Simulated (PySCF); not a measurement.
These 4 structures share the formula C6H10FN. Theory: PBE0-D3(BJ)/def2-SVP geometry optimisation, gas phase (PySCF 2.14.0). Energies are electronic, without zero-point or thermal terms, for one conformer each. No frequencies were run at this level. Point groups hold within 0.08 Å.

Question: Rank from lowest to highest electronic energy at this level (kJ/mol).
A. `CC=C=C(F)N(C)C`
B. `[CH2:1]=[CH:2][CH2:3][C@@H:4]([F:5])[CH2:6][N:7]=[CH2:8]` with C1–C2–C3–C4 125°, C2–C3–C4–F5 59°, C3–C4–C6–N7 -53°, C4–C6–N7–C8 -114°
C. `[CH2:1]=[N:2][CH2:3][C@@H:4]1[CH2:5][CH2:6][C@@H:7]1[F:8]` with C1–N2–C3–C4 129°, N2–C3–C4–C5 40°, C3–C4–C5–C6 -99°, C4–C5–C6–C7 -17°, C5–C6–C7–F8 138°, C3–C4–C7–C6 100°
D. `[H]/[N:7]=[C:6]1\[CH2:5][CH2:4][C@:2]([CH3:1])([F:3])[CH2:8]1` with C1–C2–C4–C5 -168°, C2–C4–C5–C6 35°, C4–C5–C6–N7 163°, C5–C6–C8–C2 -8°

Answer: D (0.0), C (147.0), B (163.0), A (212.3).

As drawn, the lowest has a C=N bond and an N–H bond, which the highest lacks; the highest has cumulated double bonds and a C=C bond outside aromatic rings, which the lowest lacks.

| SMILES | E (Eh) | E rel (kJ/mol) | dipole (D) | point group | A, B, C (MHz) |
| --- | --- | --- | --- | --- | --- |
| [H]/N=C1\CC[C@](C)(F)C1 | -388.54150 | 0.0 | 2.55 | C1 | 3768, 1557, 1426 |
| C=NC[C@@H]1CC[C@@H]1F | -388.48551 | 147.0 | 1.00 | C1 | 2876, 1825, 1508 |
| C=CC[C@@H](F)CN=C | -388.47943 | 163.0 | 1.60 | C1 | 4831, 993.3, 934.7 |
| CC=C=C(F)N(C)C | -388.46065 | 212.3 | 2.06 | C1 | 3481, 1220, 974.7 |

Cost: 4 timed runs behind this (PBE0-D3(BJ)/def2-SVP geometry optimisation; inputs of 18 atoms) took 54 s to 2.1 min of wall time each, on one thread of Intel Xeon Platinum 8488C (where recorded). Some hosts were shared with other jobs.
